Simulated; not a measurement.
Results of a calculation; reference values are marked as such.
Problem. The mean radii <r> (bohr) of the occupied orbitals of an atom or ion are listed with their occupations. Level of theory: scalar-relativistic Kohn-Sham, exchange-only PBE, spin-polarised, spherical densities, finite nucleus; Fermi nuclear charge, rms radius of each element as measured or else 0.836 A^(1/3) + 0.57 fm (a radial shooting solver on a logarithmic mesh with Libxc functionals).

orbital  occ.       <r>
1s          2  0.009809
2s          2   0.04119
2p          6   0.04156
3s          2    0.1076
3p          6    0.1173
3d         10    0.1083
4s          2    0.2295
4p          6    0.2577
4d         10    0.2662
4f         14    0.2527
5s          2    0.4531
5p          6    0.5246
5d         10    0.5921
6s          2    0.9272
5f         14    0.7096
6p          6     1.166
7s          2     2.499
6d         10     1.765

Name the element and its charge. Open shells, if any, are filled with parallel spins first.

Solution. Z = 112, copernicium, charge 0: Cn in [Rn] 5f14 6d10 7s2. The 1s radius gives Z: for a bare nucleus <r> = (2 gamma + 1)/(2Z) with gamma = sqrt(1 - (Z/c)^2), 0.009609 bohr for Z = 112, and screening makes it slightly larger (0.009809 here). The occupations add up to 112, and the charge is Z minus that.

Cost: the calculation behind this needed 0.48 s of wall time on one thread (processor not recorded).
